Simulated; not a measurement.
PBE against PBE0 for [Cl3OSi]−. Each level is taken at its own relaxed geometries (where no basis is named, def2-TZVPD; DFT functionals carry a dispersion term only where D3 is named).

The structure compared is the lowest at PBE0 among those that both levels reach and that pass the checks made (modes over 15 cm⁻¹, clear bonding, no singlet with degenerate open orbitals and, where defined, T1 under 0.022 for singlets or 0.03 for open shells and <S²> within 0.1 of the pure value). Its geometry at PBE:

```xyz
5

O      0.0355     0.0030     1.8040
Si     0.0050     0.0005     0.2578
Cl     1.7960    -0.6038    -0.7218
Cl    -0.3966     1.8676    -0.6828
Cl    -1.4400    -1.2673    -0.6571
```
Charge -1, spin multiplicity 1.

| quantity | PBE | r2SCAN | B3LYP (VWN5) | PBE0 |
|---|---|---|---|---|
| mean Cl–Si bond of the singlet (Å) | 2.129 | 2.111 | 2.124 | ___ |
| mean O–Si bond of the singlet (Å) | 1.546 | 1.532 | 1.532 | ___ |
| highest mode of the singlet (cm⁻¹) | 1137 | 1183 | 1178 | ___ |
| harmonic zero-point energy of the singlet (kcal/mol) | 5.03 | 5.25 | 5.19 | ___ |

Question: Estimate the withheld PBE0 values from the levels shown.

Answer: 
- mean Cl–Si bond of the singlet (Å), PBE0: 2.106
- mean O–Si bond of the singlet (Å), PBE0: 1.528
- highest mode of the singlet (cm⁻¹), PBE0: 1195
- harmonic zero-point energy of the singlet (kcal/mol), PBE0: 5.32

PBE − PBE0: mean Cl–Si bond of the singlet (Å) +0.023; mean O–Si bond of the singlet (Å) +0.018; highest mode of the singlet (cm⁻¹) -58; harmonic zero-point energy of the singlet (kcal/mol) -0.28.

Singlets are unrestricted at PBE, r2SCAN, B3LYP (VWN5), PBE0. Only some starts were tried; other isomers or loose complexes may lie lower. Multiplicity 3 is left out (unconverged or unlike at the two levels, or too high above the lowest end found). Modes are matched by rank, not by symmetry. 

PBE0 is itself an approximate functional, so these are differences between two approximations. Differences are taken before rounding.
Bonds are judged by distance (1.2 times the sum of covalent radii, 1.32 for bridging hydrogen, 1.5 where pieces are held stiffly; atoms across a flat four-ring of two O, N, S or halogen bridges, and doubly bridged s-block atoms, are not joined).
